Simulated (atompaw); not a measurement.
# Logarithmic derivatives: Os, PAW (atompaw)

- Element: osmium (Os)
- Generator: atompaw 4.2.0.5
- Type: PAW
- Functional: PBE
- Relativity: scalar-relativistic
- Frozen core: [Kr] 4d10
- Valence charge: 30
- Reference configuration: 4f14 5s2 5p6 5d6 6s1 6p0 (charge +1)
- Partial waves: 5s (bound): rc 1.50 bohr; 6s (bound): rc 1.40 bohr; 5p (bound): rc 1.75 bohr; 6p (bound, empty): rc 2.40 bohr; 5d (bound): rc 2.40 bohr; 5d channel at -0.7 Ry: rc 2.40 bohr; 4f (bound): rc 0.85 bohr; 4f channel at -3.8 Ry: rc 0.85 bohr
- Local potential: vpsmatchnc scheme with l = 4 at 0 Ry, radius 2.25 bohr
- Core correction: smooth core density matched at 2.25 bohr
- Augmentation charge: sinc compensation charge, radius 2.15 bohr; PAW radius 2.40 bohr; waves and projectors: custom polynom gramschmidtortho

The phase is arctan(r·u′/u) with u = r·R(r), unwrapped; energies in Ry, scanned from -9 to 5 Ry. A pole is an energy at which the radial function vanishes at the test radius. The pseudo phase is shifted by a multiple of π to meet the all-electron one at the reference energy, and phase errors are pseudo minus all-electron; the curves can meet again beyond the range given. Levels narrower than the energy grid can be missing from the lists of poles. n/a: not evaluated, since a narrow level or a reset projector energy made the automatic matching unsafe.

Problem. For each channel, where are the poles, and over which energies does the pseudopotential scatter like the atom?

Solution.

```tsv
channel	radius (bohr)	reference energy (Ry)	poles, all-electron	poles, pseudo	unbroken range about the reference energy with phases within 0.05 rad	phase error 1 Ry above the reference energy (rad)
s	2.40	-0.97	-7.29, 2.22	-7.29, 2.21	the whole range	-0.000
p	2.40	-0.52	-4.21, 4.23	-4.21, 2.72	below 0.5	-0.049
d	2.40	-1.04	-0.36	-0.36	the whole range	+0.000
f	2.40	-4.41	3.75	3.88	n/a	n/a
```

Phases in the s channel:

```json
{"E (Ry)": "-9.00", "all-electron": "1.410", "pseudo": "1.410"}
{"E (Ry)": "-8.76", "all-electron": "1.407", "pseudo": "1.407"}
{"E (Ry)": "-8.52", "all-electron": "1.402", "pseudo": "1.402"}
{"E (Ry)": "-8.28", "all-electron": "1.397", "pseudo": "1.397"}
{"E (Ry)": "-8.04", "all-electron": "1.390", "pseudo": "1.390"}
{"E (Ry)": "-7.80", "all-electron": "1.379", "pseudo": "1.379"}
{"E (Ry)": "-7.56", "all-electron": "1.350", "pseudo": "1.351"}
{"E (Ry)": "-7.32", "all-electron": "-1.405", "pseudo": "-1.405"}
{"E (Ry)": "-7.08", "all-electron": "-1.714", "pseudo": "-1.714"}
{"E (Ry)": "-6.84", "all-electron": "-1.736", "pseudo": "-1.736"}
{"E (Ry)": "-6.60", "all-electron": "-1.747", "pseudo": "-1.747"}
{"E (Ry)": "-6.36", "all-electron": "-1.755", "pseudo": "-1.755"}
{"E (Ry)": "-6.12", "all-electron": "-1.762", "pseudo": "-1.762"}
{"E (Ry)": "-5.88", "all-electron": "-1.769", "pseudo": "-1.769"}
{"E (Ry)": "-5.64", "all-electron": "-1.776", "pseudo": "-1.776"}
{"E (Ry)": "-5.40", "all-electron": "-1.784", "pseudo": "-1.784"}
{"E (Ry)": "-5.16", "all-electron": "-1.792", "pseudo": "-1.792"}
{"E (Ry)": "-4.92", "all-electron": "-1.801", "pseudo": "-1.801"}
{"E (Ry)": "-4.68", "all-electron": "-1.811", "pseudo": "-1.811"}
{"E (Ry)": "-4.44", "all-electron": "-1.821", "pseudo": "-1.821"}
{"E (Ry)": "-4.20", "all-electron": "-1.833", "pseudo": "-1.833"}
{"E (Ry)": "-3.96", "all-electron": "-1.847", "pseudo": "-1.847"}
{"E (Ry)": "-3.72", "all-electron": "-1.863", "pseudo": "-1.863"}
{"E (Ry)": "-3.48", "all-electron": "-1.881", "pseudo": "-1.881"}
{"E (Ry)": "-3.24", "all-electron": "-1.903", "pseudo": "-1.903"}
{"E (Ry)": "-3.00", "all-electron": "-1.929", "pseudo": "-1.929"}
{"E (Ry)": "-2.76", "all-electron": "-1.961", "pseudo": "-1.961"}
{"E (Ry)": "-2.52", "all-electron": "-2.001", "pseudo": "-2.001"}
{"E (Ry)": "-2.28", "all-electron": "-2.053", "pseudo": "-2.053"}
{"E (Ry)": "-2.04", "all-electron": "-2.124", "pseudo": "-2.124"}
{"E (Ry)": "-1.80", "all-electron": "-2.223", "pseudo": "-2.223"}
{"E (Ry)": "-1.56", "all-electron": "-2.370", "pseudo": "-2.370"}
{"E (Ry)": "-1.32", "all-electron": "-2.597", "pseudo": "-2.597"}
{"E (Ry)": "-1.08", "all-electron": "-2.944", "pseudo": "-2.944"}
{"E (Ry)": "-0.84", "all-electron": "-3.388", "pseudo": "-3.388"}
{"E (Ry)": "-0.60", "all-electron": "-3.791", "pseudo": "-3.791"}
{"E (Ry)": "-0.36", "all-electron": "-4.072", "pseudo": "-4.072"}
{"E (Ry)": "-0.12", "all-electron": "-4.252", "pseudo": "-4.252"}
{"E (Ry)": "0.12", "all-electron": "-4.372", "pseudo": "-4.372"}
{"E (Ry)": "0.36", "all-electron": "-4.455", "pseudo": "-4.455"}
{"E (Ry)": "0.60", "all-electron": "-4.516", "pseudo": "-4.516"}
{"E (Ry)": "0.84", "all-electron": "-4.563", "pseudo": "-4.563"}
{"E (Ry)": "1.08", "all-electron": "-4.600", "pseudo": "-4.601"}
{"E (Ry)": "1.32", "all-electron": "-4.631", "pseudo": "-4.631"}
{"E (Ry)": "1.56", "all-electron": "-4.657", "pseudo": "-4.657"}
{"E (Ry)": "1.80", "all-electron": "-4.679", "pseudo": "-4.680"}
{"E (Ry)": "2.04", "all-electron": "-4.699", "pseudo": "-4.700"}
{"E (Ry)": "2.28", "all-electron": "-4.717", "pseudo": "-4.718"}
{"E (Ry)": "2.52", "all-electron": "-4.733", "pseudo": "-4.735"}
{"E (Ry)": "2.76", "all-electron": "-4.749", "pseudo": "-4.750"}
{"E (Ry)": "3.00", "all-electron": "-4.764", "pseudo": "-4.766"}
{"E (Ry)": "3.24", "all-electron": "-4.778", "pseudo": "-4.781"}
{"E (Ry)": "3.48", "all-electron": "-4.793", "pseudo": "-4.796"}
{"E (Ry)": "3.72", "all-electron": "-4.807", "pseudo": "-4.811"}
{"E (Ry)": "3.96", "all-electron": "-4.823", "pseudo": "-4.828"}
{"E (Ry)": "4.20", "all-electron": "-4.838", "pseudo": "-4.845"}
{"E (Ry)": "4.44", "all-electron": "-4.856", "pseudo": "-4.864"}
{"E (Ry)": "4.68", "all-electron": "-4.874", "pseudo": "-4.886"}
{"E (Ry)": "4.92", "all-electron": "-4.895", "pseudo": "-4.910"}
```

The atompaw run behind this needed 17 s of wall time on one thread (processor not recorded).
